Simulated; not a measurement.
Species: the titanium ion Ti3+. Configuration: [Ar] 3d1. Calculated with a radial shooting solver on a logarithmic mesh with Libxc functionals: Dirac Kohn-Sham, XLYP, spin-unpolarised, spherical densities, point nucleus; open shells fill j = l - 1/2 first.

Unscreened Slater integrals over Kohn-Sham orbitals (hartree). Large and small components are both included. Empty in this configuration: 3d5/2.

| integral | value |
|---|---|
| F0(3d3/2,3d3/2) | 0.72138 |
| F2(3d3/2,3d3/2) | 0.33938 |
| F0(3d3/2,3p3/2) | 0.77880 |
| F2(3d3/2,3p3/2) | 0.37247 |
| G1(3d3/2,3p3/2) | 0.46388 |
| G3(3d3/2,3p3/2) | 0.28133 |
| F0(3d3/2,3p1/2) | 0.78123 |
| G1(3d3/2,3p1/2) | 0.46543 |
| F0(3d3/2,3s1/2) | 0.80076 |
| G2(3d3/2,3s1/2) | 0.35397 |
| F0(3d3/2,3d5/2) | 0.72066 |
| F2(3d3/2,3d5/2) | 0.33909 |
| G2(3d3/2,3d5/2) | 0.33893 |
| G4(3d3/2,3d5/2) | 0.21202 |
| F0(3p3/2,3p3/2) | 0.85223 |
| F2(3p3/2,3p3/2) | 0.42877 |
| F0(3p3/2,3p1/2) | 0.85522 |
| G2(3p3/2,3p1/2) | 0.43004 |
| F0(3p3/2,3s1/2) | 0.87845 |
| G1(3p3/2,3s1/2) | 0.58420 |
| F0(3p3/2,3d5/2) | 0.77795 |
| F2(3p3/2,3d5/2) | 0.37206 |
| G1(3p3/2,3d5/2) | 0.46349 |
| G3(3p3/2,3d5/2) | 0.28108 |
| F0(3p1/2,3p1/2) | 0.85824 |
| F0(3p1/2,3s1/2) | 0.88170 |
| G1(3p1/2,3s1/2) | 0.58635 |
| F0(3p1/2,3d5/2) | 0.78037 |
| G3(3p1/2,3d5/2) | 0.28169 |
| F0(3s1/2,3s1/2) | 0.90751 |
| F0(3s1/2,3d5/2) | 0.79984 |
| G2(3s1/2,3d5/2) | 0.35353 |
| F0(3d5/2,3d5/2) | 0.71995 |
| F2(3d5/2,3d5/2) | 0.33879 |
| F4(3d5/2,3d5/2) | 0.21193 |

Run time: the calculation behind this took 0.12 s on one thread (processor not recorded).
